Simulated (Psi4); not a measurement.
Input for Psi4:
```
memory 2 GB

molecule mol {
0 2
  C    -0.017114    0.138611   -1.259453
  Si    0.007741   -0.066092    0.572412
  H    -0.929594    0.229158   -1.822280
  H     0.880094    0.207405   -1.849264
  H     0.033502    1.243348    1.244482
  H    -1.197921   -0.778685    1.002944
  H     1.208229   -0.807607    0.967066
}

set basis sto-3g
set reference uks

energy('b3lyp')
print_variables()
```

**Question.** What does this run give for the nuclear repulsion energy, dipole moment, total energy?

**Answer.** 
The nuclear repulsion energy is 56.2975 Eh and the dipole moment is 0.05 D. The total energy is -326.7071 Eh.

These values belong to the state on which the SCF converged, which isn't shown to be the lowest.
